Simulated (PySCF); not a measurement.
$^{31}$P chemical shifts

PySCF 2.14.0 with density-fitted response routines calculation with geometry from GFN2-xTB and PBE0/pcSseg-1 with gauge-including orbitals; a single conformation, isolated molecule, one averaged value for each set of equivalent atoms, non-relativistic.

Shieldings were converted by a linear fit to measured shifts: $^{31}$P: δ = 270.09 − 0.828σ (rms 18.1 ppm, 64 shifts vs H3PO4, solution or neat liquid). Occasional misses reach two or three times the rms, and more in compound classes unlike the fitted ones.

Q: Give the $^{31}$P shifts of `PC/P=P\C1=CCCC1`.

A: 
| compound | environment | δ (ppm) |
| --- | --- | --- |
| [PH2:1][CH2:2]/[P:3]=[P:4]\[C:5]1=[CH:6][CH2:7][CH2:8][CH2:9]1 | P3: phosphorus bonded to C, P | 471.9 |
| [PH2:1][CH2:2]/[P:3]=[P:4]\[C:5]1=[CH:6][CH2:7][CH2:8][CH2:9]1 | P4: phosphorus bonded to C, P | 426.7 |
| [PH2:1][CH2:2]/[P:3]=[P:4]\[C:5]1=[CH:6][CH2:7][CH2:8][CH2:9]1 | P1: phosphorus bonded to C, 2 H | -122.4 |

Q: Order these by $^{31}$P shift, lowest first.
A. COc1cocp1
B. Fc1cscp1
C. COc1occp1
D. Fc1cpcs1
E. C#Cc1cpc(C(F)(F)F)o1

A: C (7.2 ppm, phosphorus bonded to 2 C, in a 5-membered ring), A (79.8 ppm, phosphorus bonded to 2 C, in a 5-membered ring), E (137.6 ppm, phosphorus bonded to 2 C, in a 5-membered ring), B (157.6 ppm, phosphorus bonded to 2 C, in a 5-membered ring), D (191.9 ppm, phosphorus bonded to 2 C, in a 5-membered ring).

Time and hardware: 6 timed runs behind this (PBE0/pcSseg-1 NMR shielding; inputs of 8 to 20 atoms) needed 9.7 s to 2.4 min of wall time each (median 28 s), on one thread of Arm Neoverse N1 or Arm Neoverse V1 (where recorded). Some hosts were shared with other jobs, which can slow a run.
